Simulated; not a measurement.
Lr2+, 101 electrons, occupied as [Rn] 5f14 7s1. Calculated with a radial shooting solver on a logarithmic mesh with Libxc functionals: Dirac Kohn-Sham, BLYP, spin-unpolarised, spherical densities, finite nucleus; Fermi nuclear charge, rms radius 5.95 fm (estimated from 0.836 A^(1/3) + 0.57 fm).

Radial electron density D(r) = 4 pi r^2 rho(r):

r (bohr)   D(r) (e/bohr)
0.0004858          18.10
0.0005701          22.18
0.0006636          26.80
0.0007788          32.54
0.0009066          38.93
0.001064           46.75
0.001249           55.79
0.001453           65.53
0.001706           77.01
0.001986           88.99
0.00233            102.5
0.002735           116.6
0.003183           130.1
0.003736           143.6
0.004349           155.0
0.005104           164.5
0.005989           170.6
0.006973           172.6
0.008182           170.4
0.009526           165.1
0.01118            157.6
0.01312            150.8
0.01527            148.0
0.01792            151.6
0.02086            162.0
0.02448            178.2
0.02873            194.7
0.03345            204.0
0.03925            202.2
0.04569            190.1
0.05362            174.4
0.06293            167.7
0.07326            176.1
0.08597            194.4
0.1009             204.5
0.1174             192.8
0.1378             163.0
0.1604             139.3
0.1883             137.5
0.221              151.1
0.2572             153.0
0.3019             128.4
0.3514             92.32
0.4124             65.07
0.4839             57.09
0.5634             57.08
0.6611             53.00
0.7697             43.82
0.9032             33.15
1.06               24.38
1.234              17.74
1.448              11.88
1.686              7.384
1.978              4.047
2.322              2.080
2.703              1.107
3.172             0.5873
3.692             0.3124
4.333             0.1397
5.085            0.04886
5.919            0.01337
6.946           0.002364
8.087          0.0003049

D(r) has 5 maxima, at r = 0.00697, 0.0354, 0.101, 0.241, 0.546 bohr, and minima at 0.0153, 0.0624, 0.175, 0.500 bohr, inside which lie 2.14, 10.74, 30.29, 64.02 electrons.

Run time: the run behind this needed 0.23 s (wall time) on one thread (processor not recorded).
